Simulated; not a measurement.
Og6+, configuration [Hg] 5f14 6p5 6d10 7s2 7p1 (not the ground configuration).

Method: scalar-relativistic Kohn-Sham, r2SCAN, spin-polarised, spherical densities, finite nucleus; open shells are filled with parallel spins first (spin-orbit coupling, left out, can overturn this in heavy ions); meta-GGA in the generalised Kohn-Sham scheme; Fermi nuclear charge, rms radius 6.14 fm (estimated from 0.836 A^(1/3) + 0.57 fm); computed with a radial shooting solver on a logarithmic mesh with Libxc functionals.

Energy parts (eV):
total: -1473574.90
kinetic: 2056721.81
electron-nucleus: -4013846.80
Hartree: 504013.73
exchange-correlation: -20463.63

Orbitals (lengths in bohr, moments of r in powers of bohr; r(max) is where P^2 peaks):
| orbital | occ. | eigenvalue (eV) | r(max) |
|---|---|---|---|
| 1s up | 1 | -222984.8 | 0.004485 |
| 1s down | 1 | -222984.6 | 0.004485 |
| 2s up | 1 | -46798.29 | 0.03067 |
| 2s down | 1 | -46798.22 | 0.03067 |
| 2p up | 3 | -33676.29 | 0.02959 |
| 2p down | 3 | -33676.16 | 0.02959 |
| 3s up | 1 | -12796.54 | 0.08994 |
| 3s down | 1 | -12796.44 | 0.08994 |
| 3p up | 3 | -9316.907 | 0.1005 |
| 3p down | 3 | -9316.823 | 0.1005 |
| 3d up | 5 | -7437.775 | 0.08396 |
| 3d down | 5 | -7437.678 | 0.08396 |
| 4s up | 1 | -3832.753 | 0.2001 |
| 4s down | 1 | -3832.582 | 0.2001 |
| 4p up | 3 | -2708.510 | 0.2288 |
| 4p down | 3 | -2708.368 | 0.2288 |
| 4d up | 5 | -1992.847 | 0.2322 |
| 4d down | 5 | -1992.684 | 0.2322 |
| 4f up | 7 | -1360.079 | 0.1951 |
| 4f down | 7 | -1359.917 | 0.1951 |
| 5s up | 1 | -1115.339 | 0.3971 |
| 5s down | 1 | -1114.878 | 0.3971 |
| 5p up | 3 | -738.4276 | 0.4619 |
| 5p down | 3 | -738.0856 | 0.4620 |
| 5d up | 5 | -471.2697 | 0.5059 |
| 5d down | 5 | -470.9052 | 0.5059 |
| 5f up | 7 | -230.2771 | 0.5444 |
| 5f down | 7 | -229.7454 | 0.5442 |
| 6s up | 1 | -296.9594 | 0.7680 |
| 6s down | 1 | -295.5576 | 0.7672 |
| 6p up | 3 | -185.5307 | 0.9320 |
| 6p down | 2 | -184.0608 | 0.9324 |
| 6d up | 5 | -105.8171 | 1.129 |
| 6d down | 5 | -104.7020 | 1.131 |
| 7s up | 1 | -92.4567 | 1.561 |
| 7s down | 1 | -91.3140 | 1.552 |
| 7p up | 1 | -63.6074 | 1.982 |
| 7p down | 0 | -61.5438 | 1.967 |

The highest occupied level is 7p up at -63.607 eV. The density falls to 0.001 e/bohr^3 at r = 3.31 bohr. The spin density at the nucleus is -339.8 e/bohr^3 (1s -43.8, 2s 28.8, 3s 31.5, 4s 20.5, 5s 17.4, 6s -167.2, 7s -227.1). The electron density at the nucleus is 7.182e+07 e/bohr^3 (large components only). Spin moment in Bohr magnetons: 2. Summed over all electrons, <r^2> = 48.64 bohr^2, which gives a Langevin (diamagnetic) susceptibility term of -38.5 x 10^-6 cm^3/mol.

Run time: the run behind this needed 0.44 s of wall time on one thread (processor not recorded).
